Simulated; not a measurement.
tin atom (Sn), triplet (core potentials on Sn).

Input for the program:
Input:
```yaml
crystal:
  periodic: [false, false, false]
  atoms:
    - {symbol: Sn, position_ang: [0.00000000, 0.00000000, 0.00000000]}
basis:
  gaussian:
    orbitals: def2-TZVP
hamiltonian:
  xc: hf
magnetization: {spin_polarized: true, initial_magnetization: 2}
```

Q: What does this run give for the total energy, number of basis functions?

A: 
```yaml
total_energy: -213.3399 Eh
number_of_basis_functions: 50
```
